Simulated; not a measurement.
Reaction (hydrogenolysis of the Al–Si bond): `[CH3][Al]([SiH3])[Cl]` + H₂ → `[CH3][AlH][Cl]` + SiH₄

Gas-phase electronic energies from the program, PBE0-D4/def2-TZVP geometries. CCSD(T)/CBS is the MP2 limit (def2-TZVPP, def2-QZVPP) plus CCSD(T) − MP2 in def2-TZVPP, frozen cores. This one scheme is used for every species. DFT in def2-TZVPP. B3LYP here is the variant with VWN-RPA as its local correlation; programs differ in this.

| level | ΔE (kcal/mol) | difference from CCSD(T)/CBS |
| --- | --- | --- |
| B3LYP-D4 | -3.3 | -0.4 |
| BLYP | -4.4 | -1.5 |
| r2SCAN | -2.1 | 0.8 |
| PBE0 | -2.0 | 0.9 |
| B3LYP | -5.2 | -2.3 |
| BHLYP | -7.0 | -4.1 |
| MP2/def2-SVP | -6.2 | -3.3 |
| CCSD/def2-SVP | -6.9 | -4.0 |
| CCSD/def2-TZVPP | -4.7 | -1.8 |
| HF/def2-QZVPP | -10.5 | -7.6 |
| CCSD(T)/CBS | -2.9 | 0 |

Largest T1 diagnostic among the species: 0.011.

From r2SCAN to r2SCAN0 (25 % exact exchange), in def2-TZVPP and without D4, ΔE moves by −1.0 kcal/mol. In def2-TZVPP, CCSD(T) changes the Hartree–Fock value by +6.9 kcal/mol (the triples alone add +1.2 kcal/mol) and MP2 changes it by +6.6 kcal/mol.

CCSD(T)/CBS has its own doubt, a few kJ/mol and more with outer-core shells, so smaller differences from it don't rank the levels.

Wall-clock times of runs on species here (2 to 10 atoms): CCSD(T)/def2-SVP single point (4 runs), 0.1 to 1.6 s each; B3LYP-D4/def2-TZVPP single point (4 runs), 0.1 to 3 s each; CCSD(T)/def2-TZVPP single point (4 runs), 0.1 to 37 s each; PBE0-D4/def2-TZVP vibrational analysis (4 runs), 0.15 to 76 s each. They ran on 2 threads (processor not recorded). The program was a development build.
